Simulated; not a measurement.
```yaml
crystal:
  periodic: [true, true, true]
  atoms:
    - {symbol: C, position_ang: [-0.996212, 1.129517, 1.511519]}
    - {symbol: O, position_ang: [0.074699, 1.195025, 0.783846]}
    - {symbol: Si, position_ang: [1.002807, -0.004585, 0.128191]}
    - {symbol: O, position_ang: [0.369945, -1.189142, -0.487139]}
    - {symbol: C, position_ang: [0.065186, -1.171365, -1.805733]}
    - {symbol: H, position_ang: [-0.913017, 0.539527, 2.481178]}
    - {symbol: H, position_ang: [-1.360308, 2.208767, 1.644892]}
    - {symbol: H, position_ang: [-1.788575, 0.584776, 0.939628]}
    - {symbol: H, position_ang: [2.196350, 0.597161, -0.345348]}
    - {symbol: H, position_ang: [1.537851, -0.652684, 1.722173]}
    - {symbol: H, position_ang: [-0.133997, -2.160076, -2.018424]}
    - {symbol: H, position_ang: [0.781061, -0.650592, -2.452143]}
    - {symbol: H, position_ang: [-0.983845, -0.519144, -1.970718]}
basis:
  gaussian: {orbitals: cc-pVDZ}
hamiltonian: {xc: {name: B2GP-PLYP}}
output: {forces: true}
```

```sh
$ dft run in.yaml --threads 4 --pin off --events-out ev --progress --plain --max-ram 10444MiB
```

(1) How does the program answer? (Best estimate.)

## Answers

(1) The calculation gave: The input was rejected before any iteration.
```
Error: YAML parse error: error: line 2 column 3: crystal: missing field `lattice` (a structure is typed as `lattice` and `atoms`, a molecule's as `atoms` in Å alone, or read from a run's directory, `checkpoint`)
 --> <input>:2:3
1 | crystal:
2 |   periodic: [true, true, true]
3 |   atoms:
4 |     - {symbol: C, position_ang: [-0.996212, 1.129517, 1.511519]}
```
